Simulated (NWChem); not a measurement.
# B$_{2}$H$_{6}$; SMILES of its parts B.B

```xyz
8

B      0.0000     0.8812     0.0000
B      0.0000    -0.8812     0.0000
H      0.0000     0.0000     0.9937
H      1.0513     1.4670     0.0000
H     -1.0513     1.4670     0.0000
H      0.0000     0.0000    -0.9937
H      1.0513    -1.4670     0.0000
H     -1.0513    -1.4670     0.0000
```
Atoms are numbered in this order, from 1.

Level: PBE0/def2-SVP (NWChem), optimised geometry, unscaled harmonic frequencies. 

Problem. List the harmonic frequencies with IR intensities, and the thermochemistry.

Solution. 
| frequency (cm⁻¹) | IR intensity (km/mol) |
|---|---|
| 315 | 16.2 |
| 816 | 0.0 |
| 829 | 0.0 |
| 886 | 0.0 |
| 888 | 0.0 |
| 905 | 0.0 |
| 963 | 14.4 |
| 973 | 0.0 |
| 1159 | 52.5 |
| 1170 | 0.0 |
| 1704 | 403.6 |
| 1873 | 0.0 |
| 2054 | 5.4 |
| 2192 | 0.0 |
| 2597 | 147.0 |
| 2614 | 0.0 |
| 2703 | 0.0 |
| 2716 | 162.6 |

```json
{
 "zero_point_energy": "39.1 kcal/mol",
 "thermal correction to the enthalpy at 298.15 K (with zero-point energy)": "42.0 kcal/mol",
 "heat capacity Cv": "11.7 cal/(mol K)",
 "entropy at 298.15 K and 1 atm (symmetry number 4)": "55.8 cal/(mol K)",
 "dipole_moment": "0.00 D"
}
```

Rigid rotor and harmonic oscillator.
